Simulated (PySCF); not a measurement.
Species: C6H8ClF.
Numbering: `[CH:1]#[C:2][CH2:3][C@:4]([CH3:5])([F:6])[CH2:7][Cl:8]` (hydrogens: H9 on C1; H10, H11 on C3; H12, H13, H14 on C5; H15, H16 on C7)

Geometry (GFN2-xTB, Å), atoms numbered from 1 in this order:
```xyz
16
C6H8ClF angstrom
C      2.7926   -1.1898    0.4584
C      1.9639   -0.3500    0.2612
C      0.9341    0.6461    0.0435
C     -0.4298    0.2043    0.5967
C     -1.4960    1.2666    0.3658
F     -0.3003    0.0308    1.9757
C     -0.8494   -1.1669    0.0610
Cl    -1.0799   -1.1270   -1.6965
H      3.5334   -1.9132    0.6252
H      1.2280    1.5751    0.5392
H      0.8305    0.8349   -1.0275
H     -2.4309    0.9560    0.8265
H     -1.1850    2.2068    0.8145
H     -1.6544    1.4110   -0.6985
H     -1.7922   -1.4743    0.5144
H     -0.0724   -1.9014    0.2784
```

Closed-shell single points with PySCF (density fitting; grid level 2 and gas phase unless stated) on one GFN2-xTB geometry.

Question: Rank these settings by the dipole moment, lowest first.
A. wB97X/3-21G, IEF-PCM acetone, fitting basis def2-universal-jkfit, start guess huckel
B. B97-D/def2-SVPD
C. PBE0/6-311G**, IEF-PCM chloroform

Answer: B (0.82 D), C (1.10 D), A (1.19 D).

Question: Rank these settings by the number of (spherical) basis functions, lowest first.
A. PBE0/cc-pVDZ, fitting basis def2-qzvpp-jkfit
B. BLYP/6-31++G**, start guess sap
C. B97-D/def2-SVPD
D. PBE0/6-311G**, IEF-PCM chloroform
E. wB97X/3-21G, IEF-PCM acetone, fitting basis def2-universal-jkfit, start guess huckel

Answer: E (92), A (156), B (196), D (200), C (234).

All figures of these runs:

```csv
settings,basis functions,SCF cycles,E (Eh),HOMO (eV),LUMO (eV),dipole (D)
B97-D/def2-SVPD,234,16,-792.8554,-6.70,-0.56,0.82
"PBE0/6-311G**, IEF-PCM chloroform",200,14,-793.0016,-7.93,0.71,1.10
"wB97X/3-21G, IEF-PCM acetone, fitting basis def2-universal-jkfit, start guess huckel",92,12,-789.3249,-10.31,3.40,1.19
"BLYP/6-31++G**, start guess sap",196,18,-793.2883,-6.51,-0.64,0.82
"PBE0/cc-pVDZ, fitting basis def2-qzvpp-jkfit",156,10,-792.9207,-7.79,0.92,0.76
```

B97-D ran without the empirical dispersion term, which would shift the total energy alone. Cycle counts include a coarse-grid stage where the run had one. All basis functions are spherical, in the Pople sets too. Geometry: GFN2-xTB, one conformer.

Wall-clock times with 16 atoms in the input: wB97X/3-21G NMR shielding, 35 s; PBE0/cc-pVDZ NMR shielding, 92 s; PBE0/6-311G** indirect spin-spin coupling, 2 min; TDDFT B97-D/def2-SVPD, 2.9 min; BLYP/6-31++G** indirect spin-spin coupling, 2.9 min. They ran on one thread (processor not recorded). The times give a sense of scale, and aren't a controlled comparison.
